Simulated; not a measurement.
`[SiH3][O][Sc]([Cl])[Cl]` + `C[Si](N)(O)[SiH3]` → `[CH3][Sc]([Cl])[Cl]` + `N[Si](O)([SiH3])O[SiH3]`  (redistribution)

Isolated molecules relaxed with PBE0-D4/def2-TZVP; ΔE leaves out vibrations. CBS: MP2 limit from def2 TZ/QZ plus the TZ coupled-cluster correction, frozen cores. Functionals use def2-TZVPP. B3LYP here is the variant with VWN-RPA as its local correlation; programs differ in this. For Sc outer-core shells are correlated without core-valence functions, which leaves a few kJ/mol of doubt a bond. Scalar relativity is left out up to krypton. Each species was taken in one conformer, which may not be the lowest.

Problem. Is it downhill or uphill in electronic energy at CCSD(T)/CBS, and by how much? (An estimate is asked.)

Solution. Computed: Uphill: ΔE = +88.6 kJ/mol.

Problem. What do these levels give: B2PLYP, r2SCAN, PBE0, B3LYP, HF/CBS(def2), MP2/CBS(def2)? (An estimate is asked.)

Solution. The calculation gave: B2PLYP 93.7, r2SCAN 89.4, PBE0 91.3, B3LYP 90.9, HF/CBS(def2) 81.3, MP2/CBS(def2) 91.6 kJ/mol.

Largest T1 diagnostic among the species: 0.014.

From PBE to PBE0 (25 % exact exchange), in def2-TZVPP and without D4, ΔE moves by −5.5 kJ/mol. The D4 term adds −3.2 kJ/mol with B3LYP and −2.0 kJ/mol with PBE0; it sums over pairs of atoms, weighted by their polarisabilities, and B3LYP, whose exchange is more repulsive, gets the larger term. In def2-TZVPP, CCSD(T) changes the Hartree–Fock value by +9.7 kJ/mol (the triples alone add +2.7 kJ/mol) and MP2 changes it by +12.7 kJ/mol.

Wall-clock times of runs on species here (7 to 15 atoms): PBE0-D4/def2-TZVPP single point (4 runs), 2.8 to 5.5 s each on 2 to 4 threads, plus one NVIDIA H100 GPU for 2 of the runs; PBE0-D4/def2-TZVP vibrational analysis (2 runs), 83 s to 2.9 min each on 4 threads. They ran on various AMD EPYC and Arm Neoverse processors. The hosts and some GPUs were shared with other jobs. The program was a development build.
